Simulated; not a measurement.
Charge is removed step by step from the 7s1/2 level of Ra+, starting from [Rn] 7s1. All-electron calculation, Dirac Kohn-Sham, LDA (Slater exchange, Perdew-Wang correlation), spin-unpolarised, spherical densities, finite nucleus; Fermi nuclear charge, rms radius 5.7211 fm. Program: a radial shooting solver on a logarithmic mesh with Libxc functionals.

removed (e)  E - E(0) (eV)  eigenvalue (eV)  E minus straight line (eV)
0                    0.000           -7.938                       0.000
0.125                1.029           -8.535                      -0.262
0.25                 2.134           -9.135                      -0.448
0.375                3.313           -9.738                      -0.560
0.5                  4.568          -10.341                      -0.596
0.625                5.899          -10.941                      -0.557
0.75                 7.303          -11.534                      -0.443
0.875                8.781          -12.110                      -0.256
1                   10.329          -12.635                       0.000

Removing the whole electron costs 10.329 eV by Delta-SCF, against 7.938 eV from minus the eigenvalue at the starting occupation. Slater's transition state (half an electron removed) gives 10.341 eV. Integrating minus the eigenvalue over the occupation (Janak's theorem) gives 10.329 eV. The mean slope of the eigenvalue, de/dn, is 4.70 eV per electron. Ionisation energy of Ra+ in the NIST Atomic Spectra Database: 10.147 eV (measured).

Beside tabulated values, note that spin-unpolarised runs miss the spin-polarisation part of the exchange energy of open shells.

Run times: 9 timed runs behind this took 0.18 to 0.19 s of wall time each (median 0.18 s), on one thread (processor not recorded).
